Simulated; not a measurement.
The roentgenium ion Rg8+, 103 electrons, occupied as [Xe] 4f14 5d10 5f14 6s1 6p6 6d4 (not the ground configuration).

Calculated with a radial shooting solver on a logarithmic mesh with Libxc functionals: scalar-relativistic Kohn-Sham, LDA (Slater exchange, Perdew-Wang correlation), spin-polarised, spherical densities, finite nucleus; open shells are filled with parallel spins first (spin-orbit coupling, left out, can overturn this in heavy ions); Fermi nuclear charge, rms radius 6.05 fm (estimated from 0.836 A^(1/3) + 0.57 fm).

Energy parts (hartree):
total: -45739.3549
kinetic: 60023.8835
electron-nucleus: -121023.4648
Hartree: 15905.3491
exchange-correlation: -645.1228

Orbitals (lengths in bohr, moments of r in powers of bohr):
\begin{tabular}{lrrr}
orbital & occ. & eigenvalue (hartree) & <r^2> \\ \hline
1s up & 1 & -6889.322 & 0.0001454 \\
1s down & 1 & -6889.314 & 0.0001454 \\
2s up & 1 & -1399.487 & 0.002116 \\
2s down & 1 & -1399.475 & 0.002116 \\
2p up & 3 & -1060.183 & 0.002182 \\
2p down & 3 & -1060.172 & 0.002182 \\
3s up & 1 & -377.1051 & 0.01376 \\
3s down & 1 & -377.0974 & 0.01376 \\
3p up & 3 & -286.4627 & 0.01640 \\
3p down & 3 & -286.4551 & 0.01640 \\
3d up & 5 & -230.2185 & 0.01400 \\
3d down & 5 & -230.2090 & 0.01400 \\
4s up & 1 & -110.0311 & 0.06151 \\
4s down & 1 & -110.0193 & 0.06151 \\
4p up & 3 & -80.68471 & 0.07753 \\
4p down & 3 & -80.67265 & 0.07753 \\
4d up & 5 & -59.29231 & 0.08362 \\
4d down & 5 & -59.27893 & 0.08361 \\
4f up & 7 & -39.25866 & 0.07578 \\
4f down & 7 & -39.24597 & 0.07576 \\
5s up & 1 & -31.35286 & 0.2376 \\
5s down & 1 & -31.32946 & 0.2376 \\
5p up & 3 & -21.57664 & 0.3183 \\
5p down & 3 & -21.55160 & 0.3180 \\
5d up & 5 & -13.81442 & 0.4098 \\
5d down & 5 & -13.78298 & 0.4085 \\
6s up & 1 & -8.95256 & 0.9741 \\
6s down & 0 & -8.86064 & 0.9662 \\
5f up & 7 & -6.69378 & 0.6003 \\
5f down & 7 & -6.64386 & 0.5931 \\
6p up & 3 & -6.25215 & 1.443 \\
6p down & 3 & -6.12927 & 1.433 \\
6d up & 4 & -4.07979 & 2.266 \\
6d down & 0 & -3.94492 & 2.282 \\
\end{tabular}

The highest occupied level is 6d up at -111.02 eV. The configuration is held as typed, so some empty levels lie below it. The spin density at the nucleus is 13584 e/bohr^3 (1s 39, 2s -5, 3s 8, 4s 5, 5s -4, 6s 13541). Spin moment in Bohr magnetons: 5.

Cost: the run behind this needed 0.51 s on one thread (processor not recorded).
